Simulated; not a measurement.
The same group exchange along the group B, Al, In.

Program: an electronic-structure code. Geometries: PBE0-D4/def2-TZVP. ΔE: electronic, gas phase. CBS: MP2 limit from def2 TZ/QZ plus the TZ coupled-cluster correction, frozen cores. This one scheme is used for every species. DFT in def2-TZVPP. B3LYP here is the variant with VWN-RPA as its local correlation; programs differ in this. def2 core potentials past Kr. For In outer-core shells are correlated without core-valence functions, which leaves a few kJ/mol of doubt a bond. One conformer a species, not always the lowest.

```json
{"reaction": "`OBS` + `CCOC=O` → `CCB(O)S` + `O=CO`", "B3LYP-D4 (kJ/mol)": "-65", "PBE-D4 (kJ/mol)": "-69", "ωB97X-V (kJ/mol)": "-65", "CCSD(T)/CBS(def2) (kJ/mol)": "-70"}
{"reaction": "`[OH][AlH][SH]` + `CCOC=O` → `C[CH2][Al]([OH])[SH]` + `O=CO`", "B3LYP-D4 (kJ/mol)": "-58", "PBE-D4 (kJ/mol)": "-63", "ωB97X-V (kJ/mol)": "-55", "CCSD(T)/CBS(def2) (kJ/mol)": "-61"}
{"reaction": "`[OH][InH][SH]` + `CCOC=O` → `C[CH2][In]([OH])[SH]` + `O=CO`", "B3LYP-D4 (kJ/mol)": "-41", "PBE-D4 (kJ/mol)": "-46", "ωB97X-V (kJ/mol)": "-36", "CCSD(T)/CBS(def2) (kJ/mol)": "-50"}
```

Largest T1 diagnostic: 0.016, for `O=CO`.

Wall times of runs on species here: PBE0-D4/def2-TZVP vibrational analysis (5 runs), 20 s to 3 min each. They ran on 2 to 4 threads of various AMD EPYC and Arm Neoverse processors (where recorded), plus one NVIDIA H100 GPU for one of the runs. Some shared hosts and GPUs; development build.
